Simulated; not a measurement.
All-electron atom: neutral francium in [Rn] 7s1.

All-electron calculation, scalar-relativistic Kohn-Sham, r2SCAN, spin-unpolarised, spherical densities, finite nucleus; meta-GGA in the generalised Kohn-Sham scheme; Fermi nuclear charge, rms radius 5.6951 fm. Program: a radial shooting solver on a logarithmic mesh with Libxc functionals.

Energy parts (eV):
total: -659911.62
kinetic: 759148.95
electron-nucleus: -1657041.34
Hartree: 249636.91
exchange-correlation: -11656.14

Orbitals (lengths in bohr, moments of r in powers of bohr; <r^-3> diverges for s and p1/2; r(90%) holds 90 % of the orbital's charge):
orbital,occ.,eigenvalue (eV),<r^-3>,<r>,r(90%)
1s,2,-101428.4,-,0.01480,0.0273
2s,2,-18589.53,-,0.06221,0.0970
2p,6,-15717.04,37610,0.05719,0.0935
3s,2,-4599.155,-,0.1604,0.235
3p,6,-3786.377,8946,0.1634,0.245
3d,10,-3017.076,1038,0.1484,0.230
4s,2,-1120.855,-,0.3501,0.501
4p,6,-853.7742,2274,0.3747,0.541
4d,10,-562.5049,237.7,0.3912,0.580
4f,14,-246.8981,51.00,0.3973,0.621
5s,2,-225.6208,-,0.7520,1.06
5p,6,-146.8753,480.5,0.8484,1.21
5d,10,-59.0821,38.25,1.034,1.52
6s,2,-29.4084,-,1.775,2.55
6p,6,-12.8159,60.76,2.252,3.30
7s,1,-2.1189,-,5.757,8.53

The highest occupied level is 7s at -2.119 eV. The density falls to 0.001 e/bohr^3 at r = 4.83 bohr. Summed over all electrons, <r^2> = 103.8 bohr^2, which gives a Langevin (diamagnetic) susceptibility term of -82.2 x 10^-6 cm^3/mol.

Run time: the run behind this took 0.14 s of wall time on one thread (processor not recorded).
